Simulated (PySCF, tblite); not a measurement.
Isomers of C6H6OP2, one GFN2-xTB conformer each. Single-point energies are computed at PBE0/pcSseg-1 (PySCF, gas phase, no added dispersion term), electronic only.

```csv
SMILES,GFN2-xTB relative energy (kcal/mol)
CC(=O)c1pcccp1,0.0
CC(=O)c1ccpcp1,1.0
Cc1pcpcc1C=O,9.4
```

Conformers: `[CH3:1][C:2](=[O:3])[c:4]1[p:5][cH:6][cH:7][cH:8][p:9]1` with C1–C2–C4–P5 179°; `[CH3:1][C:2](=[O:3])[c:4]1[cH:5][cH:6][p:7][cH:8][p:9]1` with C1–C2–C4–C5 1°; `[CH3:1][c:2]1[p:3][cH:4][p:5][cH:6][c:7]1[CH:8]=[O:9]` with C6–C7–C8–O9 180°.

Problem. What does PBE0/pcSseg-1 give for the same structures?

Solution. 
```tsv
SMILES	PBE0/pcSseg-1 E (Eh)	PBE0/pcSseg-1 (kcal/mol)	GFN2-xTB (kcal/mol)	point group
CC(=O)c1ccpcp1	-989.47211	0.0	1.0	Cs
CC(=O)c1pcccp1	-989.47153	0.4	0.0	Cs
Cc1pcpcc1C=O	-989.46486	4.5	9.4	Cs
```

GFN2-xTB puts CC(=O)c1pcccp1 lowest instead; measured from each level's own lowest isomer, the values differ by up to 4.9 kcal/mol (Cc1pcpcc1C=O: 9.4 against 4.5). Neighbours under 2.5 kcal/mol apart (CC(=O)c1ccpcp1 and CC(=O)c1pcccp1) can change places with a better method, another conformer or zero-point energy.

Problem. Which frontier levels, dipoles and rotational constants go with these structures?

Solution. 
```
        SMILES  HOMO (eV, PBE0/pcSseg-1)  LUMO (eV)  dipole (D)       A, B, C (MHz)
CC(=O)c1ccpcp1                     -7.21      -2.86        3.33  2517, 854.8, 640.6
CC(=O)c1pcccp1                     -7.27      -2.75        3.60   2018, 1087, 709.4
  Cc1pcpcc1C=O                     -7.41      -2.69        1.15   1911, 1014, 665.1
```

Problem. What happens when harmonic zero-point energies from GFN2-xTB frequencies are added?

Solution. 
```json
{"SMILES": "CC(=O)c1ccpcp1", "ZPE (kcal/mol)": "64.2", "electronic (kcal/mol)": "0.0", "with ZPE (kcal/mol)": "0.0"}
{"SMILES": "CC(=O)c1pcccp1", "ZPE (kcal/mol)": "64.1", "electronic (kcal/mol)": "0.4", "with ZPE (kcal/mol)": "0.3"}
{"SMILES": "Cc1pcpcc1C=O", "ZPE (kcal/mol)": "63.8", "electronic (kcal/mol)": "4.5", "with ZPE (kcal/mol)": "4.2"}
```

The zero-point energies span 0.4 kcal/mol. The order is unchanged.

Wall-clock times with 15 atoms in the input, where recorded: PBE0/pcSseg-1 NMR shielding in PySCF (3 runs), 46 s to 2 min each. They ran on one thread of Arm Neoverse V1 (where recorded). The times give a sense of scale. Some hosts were shared, so the times are rough.
